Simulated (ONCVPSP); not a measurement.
# PBEsol ONCV dataset for Cf, scalar-relativistic all-electron reference.

Input for ONCVPSP 4.0.1:

```
# ATOM AND REFERENCE CONFIGURATION
# atsym  z   nc   nv     iexc    psfile
  Cf 98.00   12    5  -116133      upf
#
#   n    l    f
    1    0    2.00
    2    0    2.00
    2    1    6.00
    3    0    2.00
    3    1    6.00
    3    2   10.00
    4    0    2.00
    4    1    6.00
    4    2   10.00
    4    3   14.00
    5    0    2.00
    5    1    6.00
    5    2   10.00
    5    3   10.00
    6    0    2.00
    6    1    6.00
    7    0    2.00
#
# PSEUDOPOTENTIAL AND OPTIMIZATION
# lmax
    3
#
#   l,   rc,      ep,       ncon, nbas, qcut
    0    2.10    0.00    4    7    5.30
    1    2.45    0.00    4    7    4.90
    2    1.35    0.00    5   10   11.30
    3    1.05    0.00    4    8   11.30
#
# LOCAL POTENTIAL
# lloc, lpopt,  rc(5),   dvloc0
    4    2    1.00    6.00
#
# VANDERBILT-KLEINMAN-BYLANDER PROJECTORs
# l, nproj, debl
    0    2    3.70
    1    3    3.50
    2    2    3.90
    3    2    3.50
#
# MODEL CORE CHARGE
# icmod, fcfact, rcfact
    3    2.00    1.70
#
# LOG DERIVATIVE ANALYSIS
# epsh1, epsh2, depsh
   -6.00    5.00    0.04
#
# OUTPUT GRID
# rlmax, drl
    6.00    0.01
#
# TEST CONFIGURATIONS
# ncnf
    4
# nvcnf
#   n    l    f
    5
    5    2   10.00
    5    3   10.00
    6    0    2.00
    6    1    6.00
    7    0    1.00
#
    5
    5    2   10.00
    5    3   10.00
    6    0    2.00
    6    1    6.00
    7    0    0.00
#
    5
    5    2   10.00
    5    3    9.00
    6    0    2.00
    6    1    6.00
    7    0    0.00
#
    6
    5    2   10.00
    5    3    9.00
    6    0    2.00
    6    1    6.00
    7    0    2.00
    6    2    1.00
#
```

Command:

```bash
oncvpsp.x < Cf.dat > Cf.out
```

Resulting log (shortened: citation, most of the input echo, consistency checks and plot data are left out):

```
ONCVPSP  (Optimized Norm-Conservinng Vanderbilt PSeudopotential)
scalar-relativistic version 4.0.1

#   n    l    f        energy (Ha)
    1    0    2.00    -4.9903139E+03
    2    0    2.00    -9.5633777E+02
    2    1    6.00    -7.7405403E+02
    3    0    2.00    -2.4622446E+02
    3    1    6.00    -1.9642877E+02
    3    2   10.00    -1.5772018E+02
    4    0    2.00    -6.4960405E+01
    4    1    6.00    -4.8758601E+01
    4    2   10.00    -3.4025813E+01
    4    3   14.00    -1.8932526E+01
    5    0    2.00    -1.4791643E+01
    5    1    6.00    -9.6325708E+00
    5    2   10.00    -4.6446731E+00
    5    3   10.00    -1.5033682E-01
    6    0    2.00    -2.0718964E+00
    6    1    6.00    -8.8910402E-01
    7    0    2.00    -1.4709584E-01

Reference configufation results
  iterations    33
  all-electron total energy (Ha)   -3.29380111D+04

Begin loop to  construct optimized pseudo wave functions
and semi-local pseudopoentials for all angular momenta

Calculating optimized projector #   1

 for l=   0

    Fraction of norm inside rc  0.957866
    Optimizing pswf for qcut=   5.30 a_B^-1,  ecut=  14.03 Ha
    Residual kinetic energy error=  3.79D-05 Ha

    Energy error per electron        Cutoff
         Ha          eV             Ha
         0.01000     0.27211        8.18
         0.00100     0.02721       10.91
         0.00010     0.00272       13.36
         0.00001     0.00027       25.72

Calculating optimized projector #   2

 for l=   0

    Fraction of norm inside rc  0.059641
    Optimizing pswf for qcut=   5.30 a_B^-1,  ecut=  14.03 Ha
    Residual kinetic energy error=  3.84D-05 Ha

    Energy error per electron        Cutoff
         Ha          eV             Ha
         0.01000     0.27211        5.68
         0.00100     0.02721       10.26
         0.00010     0.00272       13.06
         0.00001     0.00027       21.48

   Wellstate for l =  1  n =  9
     eigenvalue =   2.6109
     asymptotic potential =   3.1109
     half-point radius =  4.5701

   Wellstate for l =  1  n = 10
     eigenvalue =   6.1109
     asymptotic potential =   6.6109
     half-point radius =  3.9036

Calculating optimized projector #   1

 for l=   1

    Fraction of norm inside rc  0.907415
    Optimizing pswf for qcut=   4.90 a_B^-1,  ecut=  12.02 Ha
    Residual kinetic energy error=  5.96D-06 Ha

    Energy error per electron        Cutoff
         Ha          eV             Ha
         0.01000     0.27211        4.58
         0.00100     0.02721        5.84
         0.00010     0.00272        7.55
         0.00001     0.00027       11.52

Calculating optimized projector #   2

 for l=   1

    Fraction of norm inside rc  0.156800
    Optimizing pswf for qcut=   4.90 a_B^-1,  ecut=  12.02 Ha
    Residual kinetic energy error=  3.42D-04 Ha

    Energy error per electron        Cutoff
         Ha          eV             Ha
         0.01000     0.27211        5.52
         0.00100     0.02721        9.44
         0.00010     0.00272       24.58
         0.00001     0.00027       33.90

Calculating optimized projector #   3

 for l=   1

    Fraction of norm inside rc  0.124231
    Optimizing pswf for qcut=   4.90 a_B^-1,  ecut=  12.02 Ha
    Residual kinetic energy error=  1.76D-02 Ha

    Energy error per electron        Cutoff
         Ha          eV             Ha
         0.01000     0.27211       12.67
         0.00100     0.02721       21.41
         0.00010     0.00272       39.83
         0.00001     0.00027       44.50

WARNING wellstate: negative energy specified for n= 6 l=  2
WARNING scattering state with energy  0.25000000
WARNING will be used for the first projector

   Wellstate for l =  2  n =  6
     eigenvalue =   0.2500
     asymptotic potential =   0.7500
     half-point radius =  2.6802

Calculating optimized projector #   1

 for l=   2

    Fraction of norm inside rc  0.971075
    Optimizing pswf for qcut=  11.30 a_B^-1,  ecut=  63.89 Ha
    Residual kinetic energy error=  1.19D-05 Ha

    Energy error per electron        Cutoff
         Ha          eV             Ha
         0.01000     0.27211       44.54
         0.00100     0.02721       52.25
         0.00010     0.00272       58.40
         0.00001     0.00027       65.45

Calculating optimized projector #   2

 for l=   2

    Fraction of norm inside rc  0.098742
    Optimizing pswf for qcut=  11.30 a_B^-1,  ecut=  63.89 Ha
    Residual kinetic energy error=  6.62D-06 Ha

    Energy error per electron        Cutoff
         Ha          eV             Ha
         0.01000     0.27211       39.07
         0.00100     0.02721       48.84
         0.00010     0.00272       56.43
         0.00001     0.00027       63.05

   Wellstate for l =  3  n =  7
     eigenvalue =   3.3497
     asymptotic potential =   3.8497
     half-point radius =  2.9969

Calculating optimized projector #   1

 for l=   3

    Fraction of norm inside rc  0.484426
    Optimizing pswf for qcut=  11.32 a_B^-1,  ecut=  64.03 Ha
    Residual kinetic energy error=  3.07D-03 Ha

    Energy error per electron        Cutoff
         Ha          eV             Ha
         0.01000     0.27211       57.47
         0.00100     0.02721       99.37
         0.00010     0.00272      233.31
         0.00001     0.00027      291.12

Calculating optimized projector #   2

 for l=   3

    Fraction of norm inside rc  0.059575
    Optimizing pswf for qcut=  11.32 a_B^-1,  ecut=  64.03 Ha
    Residual kinetic energy error=  1.81D-03 Ha

    Energy error per electron        Cutoff
         Ha          eV             Ha
         0.01000     0.27211       54.25
         0.00100     0.02721       67.13
         0.00010     0.00272      111.96
         0.00001     0.00027      228.22

Construct Vanderbilt / Kleinmman-Bylander projectors

B matrix Hermiticity error, ll=   0
   1   2    2.0959E-04

  Orthonormal projector coefficients  9.2772E+00  2.0286E+00

B matrix Hermiticity error, ll=   1
   1   2    3.6604E-04
   1   3   -7.1037E-04
   2   3    2.7296E-04

  Orthonormal projector coefficients  9.7017E+00  3.1270E+00  5.1761E-01

B matrix Hermiticity error, ll=   2
   1   2    1.4558E-03

  Orthonormal projector coefficients -9.2394E+00 -2.3120E+00

B matrix Hermiticity error, ll=   3
   1   2   -7.5354E-04

  Orthonormal projector coefficients -1.5753E+01 -6.2197E+00

Model core correction analysis
  based on d2Exc/dn_idn_j

d2excae - all-electron derivatives

   -2.468635D-02   -1.506563D-02   -8.297755D-03   -4.009282D-03
   -5.575760D-04
   -1.506567D-02   -1.474177D-02   -1.439543D-02   -1.081954D-02
   -2.014190D-03
   -8.297695D-03   -1.439529D-02   -2.080089D-02   -1.638599D-02
   -1.160728D-03
   -4.009266D-03   -1.081936D-02   -1.638594D-02   -1.882497D-02
   -3.354098D-03
   -5.575775D-04   -2.013707D-03   -1.160598D-03   -3.353366D-03
   -2.658958D-02

d2excps - pseudofunction derivatives with no core correction

   -3.655320D-02   -2.019496D-02   -1.519641D-02   -6.903999D-03
   -1.044063D-03
   -2.019514D-02   -1.749721D-02   -1.647186D-02   -1.262433D-02
   -2.123626D-03
   -1.519658D-02   -1.647180D-02   -1.849082D-02   -1.540618D-02
   -1.079567D-03
   -6.904044D-03   -1.262420D-02   -1.540611D-02   -1.763612D-02
   -3.367334D-03
   -1.044076D-03   -2.123142D-03   -1.079409D-03   -3.366603D-03
   -2.658390D-02

rms 2nd derivative error    3.673147E-03

rmatch, rhocmatch    0.6231   63.0404

Teter function model core charge with specified parameters

d2excps - pseudofunction derivatives with core correction

   -2.632761D-02   -1.572622D-02   -1.181131D-02   -5.783535D-03
   -7.780551D-04
   -1.572626D-02   -1.506877D-02   -1.480777D-02   -1.192985D-02
   -1.999051D-03
   -1.181132D-02   -1.480769D-02   -1.702308D-02   -1.486407D-02
   -9.692694D-04
   -5.783536D-03   -1.192971D-02   -1.486399D-02   -1.741067D-02
   -3.326865D-03
   -7.780581D-04   -1.998565D-03   -9.691322D-04   -3.326134D-03
   -2.657556D-02

rms 2nd derivative error    1.530271E-03

Pseudoatom total energy -382.744708

Diagnostic tests using Vanderbilt-Kleinman-Bylander pseudopotentials
  1 or more projectors used as specified by nproj input data

   l    rcore       rmatch      e in        delta e   norm test  slope test

   0   2.1114376   2.1755454  -2.0718964   0.0000012   1.0001835   1.0001744
   0   2.1114376   2.1755454  -0.1470958   0.0000017   1.0000304   1.0000256

   1   2.4520412   2.5264905  -0.8891040  -0.0000003   1.0000936   1.0000954
   1   2.4520412   2.5264905   2.6108960   0.0000193   1.0002204   1.0002204
   1   2.4520412   2.5264905   6.1108960   0.0001599   1.0003722   1.0003722

   2   1.3562123   1.3973898  -4.6446731  -0.0000507   1.0005006   1.0004983
   2   1.3562123   1.3973898   0.2500000   0.0000554   1.0003946   1.0003946

   3   1.0549029   1.0869320  -0.1503368   0.0000843   1.0002549   1.0001554
   3   1.0549029   1.0869320   3.3496632  -0.0000701   1.0008634   1.0008634

 Testing for bound ghosts
   n   l    E NL Schr. Eq   E Basis Diag.   E Cutoff

   1   0       -2.071895       -2.071760     42.80
   2   0       -0.147094       -0.115430     42.80

   2   1       -0.889104       -0.889037     50.59

   3   2       -4.644724       -4.644716    303.06

   4   3       -0.150252       -0.129726    348.64

 Testing for highly-localized positive-energy ghosts
       l    <radius>/rc     E Basis Diag.   E Cutoff

       0        0.964096        2.848770     42.80  WARNING - GHOST(+)

       1        0.557125        9.350058     50.59  WARNING - GHOST(+)

Test configuration 0

   n   l     f        eae           eps        diff
   1   0  2.0000-4990.31391204
   2   0  2.0000 -956.33777242
   2   1  6.0000 -774.05402906
   3   0  2.0000 -246.22445832
   3   1  6.0000 -196.42877487
   3   2 10.0000 -157.72018326
   4   0  2.0000  -64.96040463
   4   1  6.0000  -48.75860106
   4   2 10.0000  -34.02581310
   4   3 14.0000  -18.93252619
   5   0  2.0000  -14.79164320
   5   1  6.0000   -9.63257085
   5   2 10.0000   -4.64467314   -4.64472385   -5.07D-05
   5   3 10.0000   -0.15033682   -0.15025249    8.43D-05
   6   0  2.0000   -2.07189639   -2.07189517    1.22D-06
   6   1  6.0000   -0.88910402   -0.88910428   -2.65D-07
   7   0  2.0000   -0.14709584   -0.14709416    1.68D-06

    Total energies and differences
      AE_ref= -3.29380111D+04  AE_tst= -3.29380111D+04  dif=  0.00D+00
      PS_ref= -3.82744708D+02  PS_tst= -3.82744708D+02  dif= -7.22D-12
      PSP excitation error=  7.22D-12

Test configuration 1

   n   l     f        eae           eps        diff
   1   0  2.0000-4990.55794299
   2   0  2.0000 -956.58085588
   2   1  6.0000 -774.29712975
   3   0  2.0000 -246.46670416
   3   1  6.0000 -196.67101558
   3   2 10.0000 -157.96244831
   4   0  2.0000  -65.20278365
   4   1  6.0000  -49.00100196
   4   2 10.0000  -34.26820697
   4   3 14.0000  -19.17482973
   5   0  2.0000  -15.03413590
   5   1  6.0000   -9.87527267
   5   2 10.0000   -4.88777592   -4.88835553   -5.80D-04
   5   3 10.0000   -0.39412557   -0.39421081   -8.52D-05
   6   0  2.0000   -2.31756154   -2.31736754    1.94D-04
   6   1  6.0000   -1.13438477   -1.13415729    2.27D-04
   7   0  1.0000   -0.34345723   -0.34344568    1.15D-05

    Total energies and differences
      AE_ref= -3.29380111D+04  AE_tst= -3.29377680D+04  dif=  2.43D-01
      PS_ref= -3.82744708D+02  PS_tst= -3.82501382D+02  dif=  2.43D-01
      PSP excitation error= -1.83D-04

Test configuration 2

   n   l     f        eae           eps        diff
   1   0  2.0000-4990.83965396
   2   0  2.0000 -956.86105625
   2   1  6.0000 -774.57734998
   3   0  2.0000 -246.74560870
   3   1  6.0000 -196.94991037
   3   2 10.0000 -158.24138098
   4   0  2.0000  -65.48187801
   4   1  6.0000  -49.28012435
   4   2 10.0000  -34.54731541
   4   3 14.0000  -19.45380052
   5   0  2.0000  -15.31333573
   5   1  6.0000  -10.15475671
   5   2 10.0000   -5.16779765   -5.16929285   -1.50D-03
   5   3 10.0000   -0.67445163   -0.67481429   -3.63D-04
   6   0  2.0000   -2.60068103   -2.60024640    4.35D-04
   6   1  6.0000   -1.41528223   -1.41471146    5.71D-04

    Total energies and differences
      AE_ref= -3.29380111D+04  AE_tst= -3.29373181D+04  dif=  6.93D-01
      PS_ref= -3.82744708D+02  PS_tst= -3.82051180D+02  dif=  6.94D-01
      PSP excitation error= -4.96D-04

Test configuration 3

   n   l     f        eae           eps        diff
   1   0  2.0000-4991.41110265
   2   0  2.0000 -957.44134570
   2   1  6.0000 -775.15722098
   3   0  2.0000 -247.33504686
   3   1  6.0000 -197.53935663
   3   2 10.0000 -158.83055368
   4   0  2.0000  -66.06965313
   4   1  6.0000  -49.86750709
   4   2 10.0000  -35.13468413
   4   3 14.0000  -20.04218894
   5   0  2.0000  -15.89790116
   5   1  6.0000  -10.73573795
   5   2 10.0000   -5.74137127   -5.73839819    2.97D-03
   5   3  9.0000   -1.20850870   -1.20561609    2.89D-03
   6   0  2.0000   -3.11971606   -3.12221212   -2.50D-03
   6   1  6.0000   -1.89221329   -1.89371096   -1.50D-03

    Total energies and differences
      AE_ref= -3.29380111D+04  AE_tst= -3.29363803D+04  dif=  1.63D+00
      PS_ref= -3.82744708D+02  PS_tst= -3.81116120D+02  dif=  1.63D+00
      PSP excitation error=  2.25D-03

Test configuration 4

   n   l     f        eae           eps        diff
   1   0  2.0000-4990.50171376
   2   0  2.0000 -956.53380062
   2   1  6.0000 -774.24963581
   3   0  2.0000 -246.43106741
   3   1  6.0000 -196.63542859
   3   2 10.0000 -157.92635208
   4   0  2.0000  -65.16566888
   4   1  6.0000  -48.96350110
   4   2 10.0000  -34.23069457
   4   3 14.0000  -19.13854762
   5   0  2.0000  -14.99429371
   5   1  6.0000   -9.83167374
   5   2 10.0000   -4.83628947   -4.83207567    4.21D-03
   5   3  9.0000   -0.30580380   -0.30290904    2.89D-03
   6   0  2.0000   -2.21196107   -2.21544372   -3.48D-03
   6   1  6.0000   -0.99730315   -0.99954470   -2.24D-03
   7   0  2.0000   -0.17350900   -0.17368976   -1.81D-04
   6   2  1.0000   -0.06734365   -0.06711802    2.26D-04

    Total energies and differences
      AE_ref= -3.29380111D+04  AE_tst= -3.29378292D+04  dif=  1.82D-01
      PS_ref= -3.82744708D+02  PS_tst= -3.82565928D+02  dif=  1.79D-01
      PSP excitation error=  3.14D-03
```

The run took about 7.9 s on one core of a shared server CPU.
